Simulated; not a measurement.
All-electron atom: Ra+ in [Rn] 7s1. Method: scalar-relativistic Kohn-Sham, PBE, spin-polarised, spherical densities, point nucleus; open shells are filled with parallel spins first (spin-orbit coupling, left out, can overturn this in heavy ions); computed with a radial shooting solver on a logarithmic mesh with Libxc functionals.

Unscreened Slater integrals over Kohn-Sham orbitals (cm^-1). They are taken over the spin-up orbitals. Empty in this configuration: 6d.

F0(7s,7s): 46209
F0(7s,6p): 56218
G1(7s,6p): 6062.8
F0(7s,6s): 57685
G0(7s,6s): 2500.3
F0(7s,5d): 60042
G2(7s,5d): 2245.7
F0(7s,6d): 49688
G2(7s,6d): 21041
F0(6p,6p): 94640
F2(6p,6p): 51592
F0(6p,6s): 103920
G1(6p,6s): 64540
F0(6p,5d): 116060
F2(6p,5d): 37831
G1(6p,5d): 12003
G3(6p,5d): 11093
F0(6p,6d): 66932
F2(6p,6d): 29081
G1(6p,6d): 29371
G3(6p,6d): 18303
F0(6s,6s): 117940
F0(6s,5d): 139160
G2(6s,5d): 25381
F0(6s,6d): 69385
G2(6s,6d): 12907
F0(5d,5d): 198340
F2(5d,5d): 105070
F4(5d,5d): 71212
F0(5d,6d): 72443
F2(5d,6d): 13118
F4(5d,6d): 5168.0
G0(5d,6d): 2250.1
G2(5d,6d): 2893.6
G4(5d,6d): 2440.3
F0(6d,6d): 55466
F2(6d,6d): 28920
F4(6d,6d): 19003

Run time: the run behind this took 0.4 s on one thread (processor not recorded).
